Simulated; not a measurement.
Input (BHLYP/def2-TZVPD):

Input:
```yaml
crystal:
  periodic: [false, false, false]
  atoms:
    - {symbol: F, position_ang: [-0.00000000, -0.00000000, -1.19889826]}
    - {symbol: B, position_ang: [0.00000000, 0.00000000, 0.08714772]}
    - {symbol: O, position_ang: [0.00000000, 0.00000000, 1.29429322]}
basis:
  gaussian:
    orbitals: def2-TZVPD
hamiltonian:
  xc: {name: BHLYP}
magnetization: {spin_polarized: true, initial_magnetization: 2}
```

End of the output:

```
WARN dft: RAYON_NUM_THREADS=1 ignored (pool sized by the plan → 1); use --threads N
Functional definition: BHLYP
integrals: 0.02 GiB planned
633 factors; their error is unknown
mean field: 0.37 GiB planned
mean field evaluation 1: about -5433.1946 eV, gradient 2.1e1 eV
mean field evaluation 2: about -5433.6654 eV, gradient 2.1e1 eV
mean field evaluation 4: about -5435.0562 eV, gradient 1.5e0 eV
mean field evaluation 8: about -5435.1110 eV, gradient 1.7e-1 eV
mean field evaluation 16: about -5435.1111 eV, gradient 8.3e-5 eV
mean field -5435.11107313 eV, -199.7366478870 hartree, gradient 1.4e-5 eV, S^2 2.002763; 2 other end points of the search recorded, 0 dependent functions left out
reference -5435.11120184 eV, -199.7366526170 hartree; 12, 10 occupied and 105, 107 virtual orbitals, 633 factors
Total energy: -5435.11120184 eV, -199.7366526170 hartree
```
